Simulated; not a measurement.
In II, 48 electrons, occupied as [Kr] 4d10 5s2 (the NIST ground configuration). Calculated with a radial shooting solver on a logarithmic mesh with Libxc functionals: Dirac Kohn-Sham, SOGGA, spin-unpolarised, spherical densities, finite nucleus; Fermi nuclear charge, rms radius 4.6156 fm.

Unscreened Slater integrals over Kohn-Sham orbitals (hartree). Large and small components are both included. Empty in this configuration: 5p1/2.

| integral | value |
|---|---|
| F0(5s1/2,5s1/2) | 0.36462 |
| F0(5s1/2,4d5/2) | 0.44767 |
| G2(5s1/2,4d5/2) | 0.066674 |
| F0(5s1/2,4d3/2) | 0.44855 |
| G2(5s1/2,4d3/2) | 0.064291 |
| F0(5s1/2,4p3/2) | 0.46067 |
| G1(5s1/2,4p3/2) | 0.028442 |
| F0(5s1/2,5p1/2) | 0.32124 |
| G1(5s1/2,5p1/2) | 0.20807 |
| F0(4d5/2,4d5/2) | 0.76629 |
| F2(4d5/2,4d5/2) | 0.38017 |
| F4(4d5/2,4d5/2) | 0.24854 |
| F0(4d5/2,4d3/2) | 0.77153 |
| F2(4d5/2,4d3/2) | 0.38283 |
| G2(4d5/2,4d3/2) | 0.38258 |
| G4(4d5/2,4d3/2) | 0.25019 |
| F0(4d5/2,4p3/2) | 0.85024 |
| F2(4d5/2,4p3/2) | 0.42116 |
| G1(4d5/2,4p3/2) | 0.53278 |
| G3(4d5/2,4p3/2) | 0.32613 |
| F0(4d5/2,5p1/2) | 0.36917 |
| G3(4d5/2,5p1/2) | 0.031656 |
| F0(4d3/2,4d3/2) | 0.77689 |
| F2(4d3/2,4d3/2) | 0.38564 |
| F0(4d3/2,4p3/2) | 0.85731 |
| F2(4d3/2,4p3/2) | 0.42618 |
| G1(4d3/2,4p3/2) | 0.54024 |
| G3(4d3/2,4p3/2) | 0.33091 |
| F0(4d3/2,5p1/2) | 0.36966 |
| G1(4d3/2,5p1/2) | 0.036931 |
| F0(4p3/2,4p3/2) | 0.96556 |
| F2(4p3/2,4p3/2) | 0.50525 |
| F0(4p3/2,5p1/2) | 0.37648 |
| G2(4p3/2,5p1/2) | 0.016289 |
| F0(5p1/2,5p1/2) | 0.29151 |

Run time: the run behind this took 0.18 s (wall time) on one thread (processor not recorded).
